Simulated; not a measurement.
The gradient vanishes at this geometry of CH4ClSi (charge +1).

```xyz
7

Si    -0.8283    -0.0264     0.4323
C      0.7882    -0.0630    -0.4037
Cl    -1.7916     1.6594     0.7960
H      0.6984    -0.6887    -1.3112
H     -1.5304    -1.2486     0.8946
H      1.5127    -0.5716     0.2591
H      1.1510     0.9388    -0.6670
```
Charge +1, spin multiplicity 1.

### Question
Minimum or saddle, according to PBE/def2-TZVP, restricted?

### Answer
Minimum. Harmonic wavenumbers (cm⁻¹): 60, 208, 439, 580, 677, 740, 791, 879, 1226, 1352, 1355, 2237, 2943, 3006, 3084.
